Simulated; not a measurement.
C12H8F6IP⁻ (relaxed from a model of dibenziodolium hexafluorophosphate, whose bonding it doesn't keep). Total charge -1; doublet. Geometry PBE-D4/def2-SVP, that of the neutral singlet; atoms count from 1.

```xyz
28

F    -3.2035    1.0277    1.9762
P    -1.6843    0.7217    2.3998
F    -1.4183    2.3114    2.4347
F    -1.4239    1.2237    0.0033
F    -1.8785    0.4411    3.9452
F    -0.0840    0.5193    2.2929
F    -1.8609   -0.7654    1.8137
C    -0.4200   -3.6149   -0.0601
C     0.6484   -3.0121    0.6191
C     0.9938   -1.6869    0.3324
C     0.2874   -0.9330   -0.6304
C    -0.7721   -1.5685   -1.3148
C    -1.1286   -2.8963   -1.0334
I    -1.8336   -0.5636   -2.8564
C    -0.1856    1.5376   -0.4975
C     0.1507    2.8840   -0.6016
C     1.4212    3.2139   -1.0975
C     2.3178    2.1966   -1.4602
C     1.9479    0.8498   -1.3296
C     0.6751    0.4851   -0.8455
H    -0.7083   -4.6536    0.1615
H     1.2088   -3.5716    1.3828
H     1.8100   -1.1947    0.8819
H    -1.9564   -3.3697   -1.5798
H    -0.5762    3.6443   -0.2848
H     1.7098    4.2711   -1.1927
H     3.3150    2.4532   -1.8467
H     2.6482    0.0497   -1.6127
```

In the def2 sets I takes a core potential; there is no spin–orbit coupling. Single mean-field runs in def2-TZVP are fitted with def2-universal-jkfit. The highest occupied level of the charge -1 doublet lies above zero (up to 1.30 eV). Energy differences put its binding near zero (0.02 eV; vertical, against the charge 0 singlet, at PBE0-D4/def2-TZVP), which leaves it undecided. In the doublet geometry the species has come apart into loosely held pieces.

Q: Estimate the Mulliken populations from the PBE0/def2-TZVP orbitals of the program.

A: 
```csv
atom,charge (e),spin (α − β)
F1,-0.27,0.00
P2,1.02,0.21
F3,-0.27,0.01
F4,-0.21,-0.01
F5,-0.25,0.00
F6,-0.26,0.01
F7,-0.25,0.01
C8,-0.16,0.17
C9,-0.12,0.03
C10,-0.21,0.02
C11,0.03,0.10
C12,0.09,0.12
C13,-0.20,-0.06
I14,-0.17,0.01
C15,0.27,0.07
C16,-0.23,-0.03
C17,-0.16,0.21
C18,-0.13,-0.02
C19,-0.25,0.08
C20,0.07,0.13
H21,0.07,-0.01
H22,0.07,0.00
H23,0.10,0.00
H24,0.10,0.00
H25,0.09,0.00
H26,0.07,-0.02
H27,0.07,0.00
H28,0.09,0.00
```
Mulliken values depend strongly on the basis.

Q: Where does the spin sit?

A: Summed by element: F 0.01, P 0.21, C 0.81, I 0.01, H -0.03, of 1 unpaired in all. Largest on single atoms: C17 0.21, P2 0.21, C8 0.17.

Q: And the Mayer bond orders between heavy atoms (over 0.3)?

A: F1–P2 1.07 (1.61 Å); P2–F3 1.06 (1.61 Å); P2–F5 1.13 (1.58 Å); P2–F6 1.05 (1.62 Å); P2–F7 1.08 (1.61 Å); F4–C15 0.89 (1.37 Å); C8–C9 1.30 (1.40 Å); C8–C13 1.37 (1.40 Å); C9–C10 1.49 (1.40 Å); C10–C11 1.33 (1.41 Å); C11–C12 1.22 (1.41 Å); C11–C20 0.90 (1.49 Å); C12–C13 1.42 (1.40 Å); C12–I14 0.95 (2.12 Å); C15–C16 1.55 (1.39 Å); C15–C20 1.21 (1.40 Å); C16–C17 1.33 (1.40 Å); C17–C18 1.33 (1.40 Å); C18–C19 1.51 (1.40 Å); C19–C20 1.27 (1.41 Å).
